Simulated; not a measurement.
Reactions of C$_{2}$H$_{10}$GeSi (`C[CH]([SiH3])[GeH3]`).

Calculated with an electronic-structure code (gas phase, PBE0-D4/def2-TZVP geometries, no zero-point term in ΔE). CCSD(T)/CBS adds triple-zeta CCSD(T) − MP2 to the extrapolated MP2 energy (def2 sets, frozen cores). This one scheme is used for every species. For Ge outer-core shells are correlated without core-valence functions, which leaves a few kJ/mol of doubt a bond. Scalar relativity is left out up to krypton. One conformer a species, not always the lowest.

**Question.** Order these by ΔE at CCSD(T)/CBS, lowest first. (Best estimate.)
A. `C[CH]([SiH3])[GeH3]` + `O[Si]O` → `O[Si]O[SiH3]` + `C[CH2][GeH3]`
B. `C[CH]([SiH3])[GeH3]` → `[CH3][GeH]([CH3])[SiH3]`
C. `C[CH]([SiH3])[GeH3]` + `CCO` → `CC[O][GeH3]` + `CC[SiH3]`
D. `C[CH]([SiH3])[GeH3]` + H–F → `F[CH]([SiH3])[GeH3]` + CH₄

**Answer.** A (-96.8 kJ/mol), B (-55.5 kJ/mol), C (-31.0 kJ/mol), D (+73.9 kJ/mol).

Largest T1 diagnostic: 0.015, for `O[Si]O`.

Wall times of runs on species here: PBE0-D4/def2-TZVP vibrational analysis (8 runs), 1.2 s to 2.9 min each. They ran on 2 to 4 threads of various AMD EPYC and Arm Neoverse processors (where recorded). Some shared hosts; development build.
